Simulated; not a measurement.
Two isomers of CH5FO3Si: A = `OC(O)(F)O[SiH3]`, B = `O[Si](O)(O)CF`.

Calculated with an electronic-structure code (gas phase, PBE0-D4/def2-TZVP geometries, no zero-point term in ΔE). CCSD(T)/CBS adds triple-zeta CCSD(T) − MP2 to the extrapolated MP2 energy (def2 sets, frozen cores). Functionals use def2-TZVPP. B3LYP here is the variant with VWN-RPA as its local correlation; programs differ in this. Each species was taken in one conformer, which may not be the lowest.

A:

Z-matrix (Å, degrees):
```
C
O 1 1.368
F 1 1.363 2 104.8
O 1 1.379 2 113.5 3 -118.1
O 1 1.355 2 111.5 3 119.4
H 2 0.962 1 107.4 3 -163.4
H 4 0.963 1 108.2 2 57.4
Si 5 1.673 1 123.9 2 162.0
H 8 1.480 5 103.7 1 164.6
H 8 1.481 5 110.8 1 -77.4
H 8 1.481 5 110.7 1 45.6
```

B:

Z-matrix (Å, degrees):
```
Si
O 1 1.637
O 1 1.629 2 106.8
O 1 1.636 2 107.8 3 -123.8
C 1 1.882 2 115.0 3 115.7
H 2 0.958 1 116.2 3 147.8
H 3 0.958 1 117.4 2 -30.8
H 4 0.959 1 116.3 2 -127.9
F 5 1.401 1 109.6 2 90.7
H 5 1.094 1 112.4 2 -29.5
H 5 1.095 1 111.0 2 -150.3
```

Q: Which is lower in electronic energy at CCSD(T)/CBS, and by how much? (An estimate is asked.)

A: The calculation gave: B, by 318.3 kJ/mol.

Q: Give E(B) − E(A) in kJ/mol with B3LYP, PBE0-D4, PBE-D4, ωB97M-V, B2PLYP, B3LYP-D4, HF/def2-TZVPP. (Estimate.)

A: Computed: B3LYP -307.2, PBE0-D4 -294.2, PBE-D4 -291.8, ωB97M-V -302.9, B2PLYP -312.3, B3LYP-D4 -308.7, HF/def2-TZVPP -293.4. None reverses the order clearly.

Largest T1 diagnostic: 0.012.

In def2-TZVPP, CCSD(T) changes the Hartree–Fock value by −10.5 kJ/mol (the triples alone add +2.4 kJ/mol) and MP2 changes it by −25.7 kJ/mol.

Wall-clock times of runs on species here (11 atoms): PBE-D4/def2-TZVPP single point (2 runs), 1.6 to 2.8 s each; B3LYP-D4/def2-TZVPP single point (2 runs), 3.1 to 5.5 s each; wB97M-V/def2-TZVPP single point (2 runs), 6 to 13 s each; CCSD(T)/def2-TZVPP single point (2 runs), 76 s to 5.7 min each. They ran on 4 threads of Arm Neoverse V1 or Intel Xeon 6975P-C. The hosts were shared with other jobs. The program was a development build.
